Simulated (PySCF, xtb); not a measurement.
CH₆ClNSi₃, SMILES Cl[Si@H]1C=N[SiH2][SiH2]1.

GFN2-xTB (xtb) at its own geometry gives an orbital gap of 1.75 eV and a dipole moment of 1.90 D.

Coordinates come from a PBE0-D3(BJ)/def2-SVP optimisation. The structure was generated by enumeration; whether it is a known compound was not checked.

Q: What does PySCF with PBE0/def2-TZVP give? (An estimate is asked for; the answer gives what the named calculation found.)

A: gap 4.94 eV (levels -6.72 and -1.78 eV), dipole 1.29 D.
